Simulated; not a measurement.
`C[SiH2]OC(=N)F` + `OB(O)[TeH]` → `C[SiH2][Te]B(O)O` + `N=C(O)F`  (ligand exchange at the Si–O bond)

Program: an electronic-structure code. Geometries: PBE0-D4/def2-TZVP. ΔE: electronic, gas phase. CCSD(T)/CBS is the MP2 limit (def2-TZVPP, def2-QZVPP) plus CCSD(T) − MP2 in def2-TZVPP, frozen cores. DFT in def2-TZVPP. B3LYP here is the variant with VWN-RPA as its local correlation; programs differ in this. def2 core potentials past Kr. For Te outer-core shells are correlated without core-valence functions, which leaves a few kJ/mol of doubt a bond. One conformer a species, not always the lowest.

`C[SiH2]OC(=N)F`:

Cartesian coordinates in Å:
```
C 1.898 0.206 0.905
Si 0.309 0.579 0.041
O -0.507 -0.886 -0.076
C -1.695 -1.049 -0.638
N -2.483 -0.251 -1.191
F -2.029 -2.324 -0.550
H 2.489 -0.514 0.335
H 2.488 1.119 1.020
H 1.711 -0.208 1.898
H -0.554 1.524 0.796
H 0.506 1.104 -1.335
H -2.133 0.701 -1.205
```

`OB(O)[TeH]`:

Cartesian coordinates in Å:
```
O 0.273 -1.164 0.807
B 0.307 -0.263 -0.201
O 1.149 -0.527 -1.228
Te -0.930 1.563 -0.212
H -0.332 -0.946 1.516
H 1.161 0.122 -1.932
H -1.628 1.215 1.250
```

`C[SiH2][Te]B(O)O`:

Z-matrix (Å, degrees):
```
C
Si 1 1.870
H 1 1.092 2 111.0
H 1 1.093 2 110.0 3 -119.7
H 1 1.092 2 111.0 3 120.6
Te 2 2.503 1 107.5 3 -60.3
H 2 1.485 1 110.8 3 59.1
H 2 1.485 1 110.8 3 -179.6
B 6 2.186 2 93.1 1 -179.9
O 9 1.355 6 118.4 2 -0.1
O 9 1.361 6 122.4 2 179.9
H 10 0.964 9 112.2 6 180.0
H 11 0.958 9 114.9 6 -0.0
```

`N=C(O)F`:

Cartesian coordinates in Å:
```
N -0.958 0.173 0.437
C 0.227 -0.010 0.089
O 0.638 -0.252 -1.145
F 1.284 0.004 0.889
H -1.041 0.341 1.432
H -0.150 -0.256 -1.702
```

```tsv
level	ΔE (kcal/mol)
B3LYP-D4	2.1
ωB97M-V	1.7
MP2/def2-TZVPP	-0.1
SCS-MP2/def2-QZVPP	1.4
```

(1) What does CCSD(T)/CBS give? (Estimate.)

Largest T1 diagnostic among the species: 0.013.

## Answers

(1) Computed: +0.9 kcal/mol. The listed levels differ from it by 1.2, 0.8, -1.0, 0.5 kcal/mol.

In def2-TZVPP, CCSD(T) changes the Hartree–Fock value by −3.0 kcal/mol (the triples alone add −0.6 kcal/mol) and MP2 changes it by −5.0 kcal/mol. The D4 term adds −1.2 kcal/mol with B3LYP and −0.6 kcal/mol with PBE0; it sums over pairs of atoms, weighted by their polarisabilities, and B3LYP, whose exchange is more repulsive, gets the larger term.

CCSD(T)/CBS has its own doubt, a few kJ/mol and more with outer-core shells, so smaller differences from it don't rank the levels.

Wall-clock times of runs on species here (6 to 13 atoms): PBE0-D4/def2-TZVPP single point (4 runs), 1.2 to 3.8 s each on 2 to 4 threads, plus one NVIDIA H100 GPU for one of the runs; wB97M-V/def2-TZVPP single point (4 runs), 4.3 to 15 s each on 2 to 4 threads, plus one NVIDIA H100 GPU for one of the runs; PBE0-D4/def2-TZVP relaxation (4 runs), 15 to 52 s each on 2 to 4 threads, plus one NVIDIA H100 GPU for one of the runs; PBE0-D4/def2-TZVP vibrational analysis (3 runs), 36 s to 3.5 min each on 2 to 4 threads. They ran on various AMD EPYC and Arm Neoverse processors (where recorded). Some hosts and some GPUs were shared with other jobs. The program was a development build.
